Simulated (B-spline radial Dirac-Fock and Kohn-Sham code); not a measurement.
L3 emission of Fm⁶⁺

System: Fm⁶⁺, 1s2 2s2 2p6 3s2 3p6 3d10 4s2 4p6 4d10 4f14 5s2 5p6 5d10 5f8 6s2 6p6.

The computed values come from a radial finite-basis atomic code: one-electron (LDA, Dirac) transition rates at Dirac-Fock energies.

```tsv
line	multipole	energy (eV)	width (meV)	share (%)
Lℓ (L3-M1)	E1	13650.1	269	5.09
L3-M2	E2	14079.9	3.59	0.0680
L3-M3	E2	15449.8	3.32	0.0628
Lα2 (L3-M4)	E1	16110.6	396	7.50
Lα1 (L3-M5)	E1	16370.9	3480	65.8
Lβ6 (L3-N1)	E1	18906.8	69.8	1.32
Lβ15 (L3-N4)	E1	19794.3	82.1	1.55
Lβ2 (L3-N5)	E1	19860.9	762	14.4
L3-N6	E2	20274.6	1.45	0.0275
L3-N7	E2	20292.5	7.92	0.150
Lβ7 (L3-O1)	E1	20410.1	19.3	0.365
L3-O4	E1	20717.1	17.9	0.339
Lβ5 (L3-O5)	E1	20731.8	167	3.16
L3-P1	E1	20816.0	4.45	0.0843
```

The listed lines hold 99.9 % of the radiative rate. The radiative width is 5.28 eV in the length form and 5.36 eV in the velocity form; the two differ because the transition energies are not eigenvalue differences of the potential that gave the orbitals.
